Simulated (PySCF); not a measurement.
A species of formula C4H14GaN has this rotational fingerprint, computed with PySCF 2.14.0, PBE0-D3(BJ)/def2-SVP geometry optimisation, gas phase:

- Rotational constants: A = 2515, B = 1650, C = 1638 MHz
- Dipole components: |μa| = 4.03 D, |μb| = 0.39 D, |μc| = 2.07 D
- Inertial defect: -198.64 u·Å²
- κ: -0.97

Task: Which candidate fits, each taken in the one conformer that was computed?
A. `[CH3:1][CH2:2][N+:3]([CH3:4])([CH3:5])[GaH3-:6]` with C1–C2–N3–C4 177°
B. Ga(NH2Me)Me3 (`C[NH2]->[Ga]([CH3])([CH3])[CH3]`)
C. `[H][Ga]([H])([H])<-[NH2]C(C)(C)C` (Ga(NH2tBu)H3)
D. `[CH3:1][CH2:2][CH2:3][N@H+:4]([CH3:5])[GaH3-:6]` with C1–C2–C3–N4 180°, C2–C3–N4–C5 -171°

Result: B. It is C[NH2]->[Ga]([CH3])([CH3])[CH3]. The candidates at the same level (rigid rotor, commonest isotopes):

```json
{"SMILES": "[H][Ga]([H])([H])<-[NH2]C(C)(C)C", "A (MHz)": "4203", "B (MHz)": "1028", "C (MHz)": "1027", "μa (D)": "5.25", "μb (D)": "0.05", "μc (D)": "1.45", "Δ (u·Å²)": "-119.45", "point group": "near Cs", "rotor": "–"}
{"SMILES": "CCC[N@H+](C)[GaH3-]", "A (MHz)": "3043", "B (MHz)": "1172", "C (MHz)": "899.5", "μa (D)": "3.60", "μb (D)": "3.37", "μc (D)": "0.83", "Δ (u·Å²)": "-35.29", "point group": "C1", "rotor": "asymmetric top"}
{"SMILES": "C[NH2]->[Ga]([CH3])([CH3])[CH3]", "A (MHz)": "2515", "B (MHz)": "1650", "C (MHz)": "1638", "μa (D)": "4.03", "μb (D)": "0.39", "μc (D)": "2.07", "Δ (u·Å²)": "-198.64", "point group": "near Cs", "rotor": "–"}
{"SMILES": "CC[N+](C)(C)[GaH3-]", "A (MHz)": "2715", "B (MHz)": "1645", "C (MHz)": "1334", "μa (D)": "4.62", "μb (D)": "1.37", "μc (D)": "0.03", "Δ (u·Å²)": "-114.39", "point group": "C1", "rotor": "asymmetric top"}
```

`[H][Ga]([H])([H])<-[NH2]C(C)(C)C` has A 67 % too high; `CCC[N@H+](C)[GaH3-]` has C 45 % too low; `CC[N+](C)(C)[GaH3-]` has C 19 % too low. No structure here is proved a minimum.

Time and hardware: 4 timed runs behind this (PBE0-D3(BJ)/def2-SVP geometry optimisation; inputs of 20 atoms) took 1.7 to 5.9 min of wall time each, on one thread of various Arm Neoverse and Intel Xeon processors (where recorded). Some hosts were shared with other jobs, which can slow a run.
